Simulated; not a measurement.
Q: Species: Bh I. Configuration: [Rn] 5f14 6d5.25 7s1.75 (fractional occupations, a model configuration). All-electron calculation, Dirac Kohn-Sham, PBE, spin-unpolarised, spherical densities, point nucleus; open shells fill j = l - 1/2 first. Program: a radial shooting solver on a logarithmic mesh with Libxc functionals. Some entries of the table are withheld. Estimate them.

orbital  occ.  eigenvalue (eV)  <1/r> (bohr^-1)  <r^2> (bohr^2)
1s1/2       2        -170165.1            169.7       0.0001634
2s1/2       2        -33817.29            44.62        0.002345
2p1/2       2        -32715.99            44.30        0.001551
2p3/2       4        -24295.46            27.21        0.002705
3s1/2       2        -8930.560            15.74         0.01541
3p1/2       2        -8439.939            15.57         0.01362
3p3/2       4        -6424.331            11.02         0.01962
3d3/2       4        -5715.431            10.92             (1)
3d5/2       6        -5353.295            10.19             (2)
4s1/2       2        -2476.357            6.704         0.06965
4p1/2       2        -2247.999            6.564         0.06829
4p3/2       4        -1684.510            5.014         0.09296
4d3/2       4              (3)              (4)         0.08908
4d5/2       6              (5)              (6)         0.09626
4f5/2       6        -802.6845            4.362         0.08409
4f7/2       8        -775.3538            4.264         0.08730
5s1/2       2        -606.0388            3.070          0.2754
5p1/2       2        -508.6018            2.946          0.2899
5p3/2       4        -353.7744            2.345          0.3936
5d3/2       4        -216.3327            2.134          0.4570
5d5/2       6        -194.0157            2.026          0.4963
6s1/2       2         -96.3334            1.313           1.238
6p1/2       2              (7)            1.187           1.480
6p3/2       4              (8)           0.9241           2.236
5f5/2       6         -36.6641            1.594          0.7996
5f7/2       8         -32.5889            1.550          0.8458
7s1/2    1.75          -7.0323           0.4365           9.658
6d3/2       4          -4.8301              (9)           5.501
6d5/2    1.25          -3.2705             (10)           6.890

A: 
(1) 3d3/2 <r^2> (bohr^2): 0.01444
(2) 3d5/2 <r^2> (bohr^2): 0.01597
(3) 4d3/2 eigenvalue (eV): -1344.693
(4) 4d3/2 <1/r> (bohr^-1): 4.845
(5) 4d5/2 eigenvalue (eV): -1249.871
(6) 4d5/2 <1/r> (bohr^-1): 4.584
(7) 6p1/2 eigenvalue (eV): -64.5510
(8) 6p3/2 eigenvalue (eV): -36.9352
(9) 6d3/2 <1/r> (bohr^-1): 0.6111
(10) 6d5/2 <1/r> (bohr^-1): 0.5524

Timing: the run behind this needed 0.32 s of wall time on one thread (processor not recorded).
